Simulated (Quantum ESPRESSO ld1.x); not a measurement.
Species: neutral gadolinium. Configuration: [Xe] 4f7 5d1 6s1.75 6d0.25 (fractional occupations, a model configuration). Calculated with ld1.x of Quantum ESPRESSO 7.5: Dirac Kohn-Sham, PBEsol, spin-unpolarised, spherical densities, point nucleus; open shells are shared between the two j in proportion to 2j + 1.

Radial electron density D(r) = 4 pi r^2 rho(r):

| r (bohr) | D(r) (e/bohr) |
|---|---|
| 0.004782 | 41.03 |
| 0.006854 | 59.55 |
| 0.009824 | 77.46 |
| 0.01408 | 87.16 |
| 0.02018 | 83.85 |
| 0.02893 | 77.10 |
| 0.0418 | 88.26 |
| 0.05991 | 110.7 |
| 0.08587 | 103.9 |
| 0.1231 | 85.03 |
| 0.1764 | 99.01 |
| 0.2529 | 76.55 |
| 0.3624 | 41.80 |
| 0.5237 | 49.66 |
| 0.7506 | 29.96 |
| 1.076 | 13.81 |
| 1.542 | 8.098 |
| 2.21 | 2.820 |
| 3.168 | 1.049 |
| 4.541 | 0.4831 |
| 6.561 | 0.08997 |
| 9.404 | 0.007491 |
| 13.48 | 0.007082 |
| 19.32 | 0.01379 |
| 27.69 | 0.009505 |
| 39.69 | 0.0008088 |

D(r) has 5 maxima, at r = 0.0153, 0.0676, 0.188, 0.515, 22.3 bohr, and minima at 0.0294, 0.124, 0.371, 10.9 bohr, inside which lie 2.01, 11.21, 29.35, 63.76 electrons.

Time and hardware: the run behind this needed 1.6 s (wall time) on one thread (processor not recorded).
